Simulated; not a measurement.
The nuclear charge of neutral roentgenium is varied continuously with 111 electrons held in [Rn] 5f14 6d10 7s1 (a fixed model configuration). Calculated with a radial shooting solver on a logarithmic mesh with Libxc functionals: non-relativistic Kohn-Sham, TPSS, spin-unpolarised, spherical densities, point nucleus; meta-GGA in the generalised Kohn-Sham scheme; relativity is left out, which matters for an element this heavy. By the Hellmann-Feynman theorem dE/dZ = E(electron-nucleus)/Z, the electronic potential at the nucleus.

[
 {"Z": "110.75", "E (hartree)": "-39866.8511", "E(electron-nucleus)/Z (hartree)": "-853.606", "HOMO": "7s", "e(HOMO) (eV)": "-1.948", "<r> HOMO (bohr)": "3.961"},
 {"Z": "111", "E (hartree)": "-40080.5690", "E(electron-nucleus)/Z (hartree)": "-856.136", "HOMO": "7s", "e(HOMO) (eV)": "-3.508", "<r> HOMO (bohr)": "3.706"},
 {"Z": "111.25", "E (hartree)": "-40294.9185", "E(electron-nucleus)/Z (hartree)": "-858.660", "HOMO": "7s", "e(HOMO) (eV)": "-5.200", "<r> HOMO (bohr)": "3.516"},
 {"Z": "111.5", "E (hartree)": "-40509.8986", "E(electron-nucleus)/Z (hartree)": "-861.181", "HOMO": "7s", "e(HOMO) (eV)": "-7.004", "<r> HOMO (bohr)": "3.364"},
 {"Z": "111.75", "E (hartree)": "-40725.5085", "E(electron-nucleus)/Z (hartree)": "-863.698", "HOMO": "7s", "e(HOMO) (eV)": "-8.909", "<r> HOMO (bohr)": "3.238"},
 {"Z": "112", "E (hartree)": "-40941.7473", "E(electron-nucleus)/Z (hartree)": "-866.212", "HOMO": "7s", "e(HOMO) (eV)": "-10.906", "<r> HOMO (bohr)": "3.129"}
]

The central difference of E at Z = 111 is -856.135 hartree, to compare with the third column; the second derivative is -10.1 hartree.

Time and hardware: 6 timed runs behind this took 0.13 to 0.14 s of wall time each (median 0.14 s), on one thread (processor not recorded).
